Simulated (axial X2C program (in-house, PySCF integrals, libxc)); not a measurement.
# Testing model relations on SgH⁺

A bond curve at the PBE0 level, with spin–orbit coupling, was computed with an in-house all-electron X2C program for linear molecules (integrals from PySCF) (basis Sg dyall-cv3z [15s16p12d9f4g], H dyall-v3z [6s2p1d] (cores contracted in-house)) for the state Ω = 0 (closed shell). Its fit gives Re = 1.7087 Å, ωe = 2114.4 cm⁻¹, ωexe = 30.3 cm⁻¹ and αe = 1.308e-01 cm⁻¹; the masses are 269.0000 and 1.0078 u. Two-component means X2C with spin–orbit coupling and atomic mean-field Coulomb and Gaunt terms.

Q: Find the reduced mass, Be and the force constant.

A: From the PBE0 values: μ = 1.0040 u. Be = 16.8576/(μ Re²) = 5.751 cm⁻¹. k = 5.8918×10⁻⁷ μ ωe² = 2.64 mdyn/Å.

Q: Estimate the centrifugal constant by the Kratzer relation.

A: D = 4Be³/ωe² = 1.70e-04 cm⁻¹.

Q: Scale the constants to the deuteride (D 2.0141 u) within the Born–Oppenheimer picture.

A: ρ = √(μH/μD) = 0.7087; ωe = 1498.4, ωexe = 15.2, Be = 2.888 cm⁻¹; the zero-point energy falls by 304 cm⁻¹.

Q: A Morse curve ties αe to the other constants (Pekeris). How well does that hold?

A: αe(Morse) = 6Be²/ωe × (√(ωexe/Be) − 1) = 1.216e-01 cm⁻¹; the PBE0 curve gives 1.308e-01 cm⁻¹, a ratio of 0.93.

Q: Give B0, the J = 1←0 line in GHz and the most populated J at 300 K (kT = 208.5 cm⁻¹).

A: B0 = Be − αe/2 = 5.685 cm⁻¹; 2B0 = 340.9 GHz; J(max) ≈ √(kT/2B0) − 1/2 = 3.8, so J = 4.

The state is a single determinant with fixed occupations, the lowest that a limited PBE0 search found. The 2c shell is closed although the spin-free state is open, so other pairings can mix in. The lowest spin-free determinant has another configuration (M_S = 2, Λ = 1), so the order of states is uncertain and this need not be the ground state.

Run time: the run behind this (2 atoms in its input) needed 9.1 s on one thread of Arm Neoverse V2. The host was shared with other jobs, which can slow a run.
